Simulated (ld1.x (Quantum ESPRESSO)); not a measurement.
**Ac RRKJ: all-electron and pseudo phase curves**

Ac, norm-conserving RRKJ (Kleinman–Bylander form), made with ld1.x (Quantum ESPRESSO) 7.5 (PBE, scalar-relativistic). Core [Xe] 4f14 5d10, reference 5f0 6s2 6p6 6d0 7s0 7p0 (charge +3). Waves: 6p (bound): rc 3.00 bohr; 6d (bound, empty): rc 2.80 bohr; 5f (bound, empty): rc 2.05 bohr; 6s (bound): rc 1.60 bohr. Local part: the s channel. Core correction: none. rho0 = 0.005.

The phase is arctan(r·u′/u) with u = r·R(r), unwrapped; energies in Ry, scanned from -7 to 5 Ry. A pole is an energy at which the radial function vanishes at the test radius. The pseudo phase is shifted by a multiple of π to meet the all-electron one at the reference energy, and phase errors are pseudo minus all-electron; the curves can meet again beyond the range given. Levels narrower than the energy grid can be missing from the lists of poles.

Problem. For each channel, where are the poles, and over which energies does the pseudopotential scatter like the atom?

Solution.

```
channel  radius (bohr)  reference energy (Ry)  poles, all-electron  poles, pseudo  unbroken range about the reference energy with phases within 0.05 rad  phase error 1 Ry above the reference energy (rad)
      s           3.25                  -4.57          -4.52, 0.65    -4.52, 0.52                                                             below -1.7                                             -0.000
      p           3.25                  -3.03          -2.84, 2.20    -2.84, 1.64                                                             below -1.1                                             -0.005
      d           3.25                  -1.54          -0.77, 4.57    -0.77, 3.98                                                              below 0.8                                             -0.003
      f           3.25                  -1.54          -1.41, 2.07    -1.40, 2.31                                                             below -0.2                                             +0.011
```

Phases in the f channel:

```tsv
E (Ry)	all-electron	pseudo
-7.00	1.445	1.445
-6.74	1.442	1.442
-6.48	1.439	1.439
-6.22	1.435	1.435
-5.96	1.432	1.432
-5.70	1.428	1.428
-5.44	1.424	1.424
-5.18	1.419	1.419
-4.92	1.414	1.414
-4.66	1.408	1.408
-4.40	1.402	1.402
-4.14	1.395	1.395
-3.88	1.386	1.386
-3.62	1.377	1.377
-3.36	1.365	1.365
-3.10	1.351	1.351
-2.84	1.333	1.333
-2.58	1.309	1.309
-2.32	1.273	1.273
-2.06	1.206	1.207
-1.80	0.998	0.999
-1.54	-1.172	-1.172
-1.28	-1.688	-1.687
-1.02	-1.809	-1.807
-0.76	-1.905	-1.900
-0.50	-2.031	-2.018
-0.24	-2.252	-2.219
0.02	-2.750	-2.650
0.28	-3.617	-3.464
0.54	-4.162	-4.076
0.80	-4.397	-4.347
1.06	-4.518	-4.483
1.32	-4.592	-4.563
1.58	-4.644	-4.618
1.84	-4.683	-4.658
2.10	-4.716	-4.691
2.36	-4.745	-4.718
2.62	-4.773	-4.743
2.88	-4.802	-4.766
3.14	-4.835	-4.790
3.40	-4.875	-4.815
3.66	-4.928	-4.844
3.92	-5.008	-4.879
4.18	-5.152	-4.925
4.44	-5.482	-4.990
4.70	-6.336	-5.096
4.96	-7.146	-5.297
```

Time and hardware: the calculation behind this took 4 s of wall time on one thread (processor not recorded).
